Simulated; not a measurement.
**Abstraction of Cl: C4H9ClO + Si(CH3)(SiH3)Cl → C4H9O + Si(CH3)(SiH3)Cl2**

Species: C4H9ClO `CCOCCCl`, singlet; Si(CH3)(SiH3)Cl, doublet; C4H9O `[CH2]COCC`, doublet; Si(CH3)(SiH3)Cl2, singlet. A radical takes Cl: the energy is the difference in strength between the C–Cl bond broken and the Si–Cl bond made.

Shapes, held fixed at every level: PBE0-D4/def2-TZVP. Flexible molecules stand in one conformer, not always the lowest. Programs: an electronic-structure code. Electronic energies: no zero-point or thermal term.

```tsv
level	kind	ΔE (kJ/mol)	less CCSD(T)/CBS estimate
MP2/def2-TZVPP	perturbation theory	-90.8	+2.3
HF/def2-TZVPP	Hartree–Fock	-114.5	-21.4
PBE-D4/def2-TZVPP	GGA	-79.3	+13.8
PBE0-D4/def2-TZVPP	global hybrid	-88.3	+4.8
wB97X-V/def2-TZVPP	range-separated hybrid	-94.2	-1.1
CCSD/def2-TZVPP	coupled cluster or CI	-94.0	-0.9
CCSD(T)/CBS estimate	coupled cluster or CI	-93.1	0.0
```

The highest level, CCSD(T)/CBS estimate, gives ΔE = -93.1 kJ/mol; the levels span -114.5 to -79.3. The column of differences is taken from that level and isn't an error. No measured value is set beside it here. Open shells run unrestricted. The CBS estimate extrapolates MP2 from def2-TZVPP and def2-QZVPP and adds CCSD(T) − MP2 in the triple-zeta set, cores frozen.

Cost: 19 of the runs behind this (inputs of 10 to 15 atoms) took 2.1 s to 19 min of wall time each (median 7 s), on 2 to 4 threads of AMD EPYC 7R13 or Arm Neoverse V2 (where recorded), plus one NVIDIA H100 GPU for 9 of the runs. Some hosts and some GPUs were shared, and the program was a development build.
